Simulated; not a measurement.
Pr V, configuration [Xe] 4f1.

Calculated with a radial shooting solver on a logarithmic mesh with Libxc functionals: Dirac Kohn-Sham, LDA (Slater exchange, Perdew-Wang correlation), spin-unpolarised, spherical densities, finite nucleus; open shells fill j = l - 1/2 first; Fermi nuclear charge, rms radius 4.8919 fm.

Energy parts (hartree):
| part | energy |
|---|---|
| total | -9232.5572 |
| kinetic | 9927.8141 |
| electron-nucleus | -22433.3782 |
| Hartree | 3481.0718 |
| exchange-correlation | -208.0650 |

Orbitals (lengths in bohr, moments of r in powers of bohr; <r^-3> diverges for s and p1/2; r(max) is where P^2 peaks):
[
 {"orbital": "1s1/2", "occ.": "2", "eigenvalue (hartree)": "-1535.470", "<r>": "0.02411", "<r^-3>": "-", "<r^2>": "0.0007908", "r(max)": "0.01543", "small-component weight": "4.77e-02"},
 {"orbital": "2s1/2", "occ.": "2", "eigenvalue (hartree)": "-248.5561", "<r>": "0.1027", "<r^-3>": "-", "<r^2>": "0.01249", "r(max)": "0.08749", "small-component weight": "1.04e-02"},
 {"orbital": "2p1/2", "occ.": "2", "eigenvalue (hartree)": "-235.1227", "<r>": "0.08609", "<r^-3>": "-", "<r^2>": "0.009140", "r(max)": "0.06652", "small-component weight": "1.04e-02"},
 {"orbital": "2p3/2", "occ.": "4", "eigenvalue (hartree)": "-217.4275", "<r>": "0.09240", "<r^-3>": "7502", "<r^2>": "0.01040", "r(max)": "0.07188", "small-component weight": "9.79e-03"},
 {"orbital": "3s1/2", "occ.": "2", "eigenvalue (hartree)": "-55.16291", "<r>": "0.2724", "<r^-3>": "-", "<r^2>": "0.08491", "r(max)": "0.2496", "small-component weight": "3.20e-03"},
 {"orbital": "3p1/2", "occ.": "2", "eigenvalue (hartree)": "-49.43486", "<r>": "0.2620", "<r^-3>": "-", "<r^2>": "0.07979", "r(max)": "0.2363", "small-component weight": "3.14e-03"},
 {"orbital": "3p3/2", "occ.": "4", "eigenvalue (hartree)": "-45.93233", "<r>": "0.2743", "<r^-3>": "1526", "<r^2>": "0.08726", "r(max)": "0.2479", "small-component weight": "2.96e-03"},
 {"orbital": "3d3/2", "occ.": "4", "eigenvalue (hartree)": "-35.89187", "<r>": "0.2454", "<r^-3>": "251.5", "<r^2>": "0.07107", "r(max)": "0.1986", "small-component weight": "2.85e-03"},
 {"orbital": "3d5/2", "occ.": "6", "eigenvalue (hartree)": "-35.13667", "<r>": "0.2493", "<r^-3>": "227.9", "<r^2>": "0.07318", "r(max)": "0.2018", "small-component weight": "2.79e-03"},
 {"orbital": "4s1/2", "occ.": "2", "eigenvalue (hartree)": "-12.46256", "<r>": "0.6200", "<r^-3>": "-", "<r^2>": "0.4340", "r(max)": "0.5783", "small-component weight": "1.01e-03"},
 {"orbital": "4p1/2", "occ.": "2", "eigenvalue (hartree)": "-10.31194", "<r>": "0.6366", "<r^-3>": "-", "<r^2>": "0.4610", "r(max)": "0.5861", "small-component weight": "9.40e-04"},
 {"orbital": "4p3/2", "occ.": "4", "eigenvalue (hartree)": "-9.54106", "<r>": "0.6640", "<r^-3>": "336.9", "<r^2>": "0.5012", "r(max)": "0.6109", "small-component weight": "8.79e-04"},
 {"orbital": "4d3/2", "occ.": "4", "eigenvalue (hartree)": "-5.99311", "<r>": "0.7115", "<r^-3>": "46.65", "<r^2>": "0.5865", "r(max)": "0.6275", "small-component weight": "7.35e-04"},
 {"orbital": "4d5/2", "occ.": "6", "eigenvalue (hartree)": "-5.85580", "<r>": "0.7211", "<r^-3>": "41.86", "<r^2>": "0.6022", "r(max)": "0.6355", "small-component weight": "7.19e-04"},
 {"orbital": "5s1/2", "occ.": "2", "eigenvalue (hartree)": "-2.98114", "<r>": "1.426", "<r^-3>": "-", "<r^2>": "2.276", "r(max)": "1.310", "small-component weight": "2.45e-04"},
 {"orbital": "5p1/2", "occ.": "2", "eigenvalue (hartree)": "-2.35068", "<r>": "1.563", "<r^-3>": "-", "<r^2>": "2.745", "r(max)": "1.415", "small-component weight": "2.05e-04"},
 {"orbital": "5p3/2", "occ.": "4", "eigenvalue (hartree)": "-2.21984", "<r>": "1.629", "<r^-3>": "57.15", "<r^2>": "2.981", "r(max)": "1.476", "small-component weight": "1.91e-04"},
 {"orbital": "4f5/2", "occ.": "1", "eigenvalue (hartree)": "-1.80512", "<r>": "0.9269", "<r^-3>": "5.630", "<r^2>": "1.070", "r(max)": "0.6575", "small-component weight": "4.22e-04"},
 {"orbital": "4f7/2", "occ.": "0", "eigenvalue (hartree)": "-1.78843", "<r>": "0.9336", "<r^-3>": "5.490", "<r^2>": "1.086", "r(max)": "0.6617", "small-component weight": "4.17e-04"}
]

The highest occupied level is 4f5/2 at -49.120 eV. The density falls to 0.001 e/bohr^3 at r = 3.26 bohr. Summed over all electrons, <r^2> = 34.28 bohr^2, which gives a Langevin (diamagnetic) susceptibility term of -27.1 x 10^-6 cm^3/mol. For comparison, the ionisation energy in NIST's Atomic Spectra Database is 57.53 eV (semi-empirical). In exact Kohn-Sham theory the highest level is minus the ionisation energy, but local and semilocal functionals leave it too shallow, through self-interaction and a potential that decays too fast; potentials with the right tail come closer. The electron density at the nucleus is 4.153e+05 e/bohr^3.

Beside tabulated values, note that spin-unpolarised runs miss the spin-polarisation part of the exchange energy of open shells.

The calculation behind this needed 0.13 s of wall time on one thread (processor not recorded).
